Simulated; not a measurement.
CN, charge +1, singlet, at a GFN2-xTB geometry (a state made from the parent by changing its charge); CCSD(T)/def2-TZVP.

The program was given this input:
Input:
```yaml
crystal:
  periodic: [false, false, false]
  atoms:
    - {symbol: C, position_ang: [-0.00000000, -0.00000000, -0.59337256]}
    - {symbol: N, position_ang: [0.00000000, 0.00000000, 0.50860505]}
basis:
  gaussian:
    orbitals: def2-TZVP
total_charge: 1
magnetization: {spin_polarized: false}
correlation: {method: ccsd_t, electrons: outside_noble_gas}
```

Question: Predict the main parts of the log of this run.

Answer: 
```
Functional definition: HF
395 factors; integrals over basis functions are off by at most 8.2e-4 eV
mean field evaluation 1: about -2487.3128 eV, gradient 5.6e1 eV
mean field evaluation 2: about -2487.3249 eV, gradient 5.6e1 eV
mean field evaluation 4: about -2493.5462 eV, gradient 4.4e0 eV
mean field evaluation 8: about -2493.6346 eV, gradient 7.9e-1 eV
mean field evaluation 16: about -2493.6422 eV, gradient 3.0e0 eV
mean field evaluation 32: about -2487.3128 eV, gradient 5.6e1 eV
mean field evaluation 64: about -2493.5625 eV, gradient 1.6e0 eV
mean field evaluation 96: about -2493.6292 eV, gradient 2.9e0 eV
mean field evaluation 128: about -2487.4818 eV, gradient 4.0e1 eV
mean field evaluation 160: about -2492.6785 eV, gradient 8.0e-3 eV
mean field evaluation 192: about -2486.5112 eV, gradient 1.3e1 eV
mean field evaluation 224: about -2493.6484 eV, gradient 1.2e-1 eV
mean field -2493.66170557 eV, -91.6403774150 hartree, gradient 2.2e-6 eV, S^2 0.000000; 12 other end points of the search recorded, 0 dependent functions left out; unrestricted orbitals would lower it
mean field evaluation 256: about -2495.4691 eV, gradient 4.5e0 eV
determinant -2493.66170557 eV, -91.6403774150 hartree, with singles and doubles -2503.88067073 eV, -92.0159174581 hartree
determinant -2493.64864816 eV, -91.6398975642 hartree, with singles and doubles -2503.92532990 eV, -92.0175586521 hartree
determinant -2492.67847154 eV, -91.6042442309 hartree, with singles and doubles -2499.98029094 eV, -91.8725811446 hartree
determinant -2493.66170557 eV, -91.6403774150 hartree, with singles and doubles -2503.85415690 eV, -92.0149430927 hartree
determinant -2493.64864816 eV, -91.6398975642 hartree, with singles and doubles -2503.82116438 eV, -92.0137306401 hartree
mean field evaluation 288: about -2493.5462 eV, gradient 3.1e0 eV
mean field evaluation 320: about -2496.6695 eV, gradient 1.7e0 eV
mean field evaluation 352: about -2493.6224 eV, gradient 5.6e-1 eV
mean field evaluation 384: about -2492.6778 eV, gradient 3.6e-1 eV
unrestricted determinant -2497.23292799 eV, -91.7716174183 hartree, S^2 1.3962
2 core orbitals not correlated
reference -2493.64864816 eV, -91.6398975642 hartree; 4, 4 occupied and 56, 56 virtual orbitals, 395 factors
second order -10.05976448 eV of doubles, -0.00000000 eV of singles
cycle   1  -10.17251236 eV  change    3.9e-6 eV  update   2.3e-6
perturbative correction -1.23762049 eV, -0.0454817141 hartree
WARN: the results are in doubt because among natural orbitals full CI differs from the method by +0.317 eV
Total energy: -2505.05878101 eV, -92.0592122122 hartree
In doubt: among natural orbitals full CI differs from the method by +0.317 eV
```
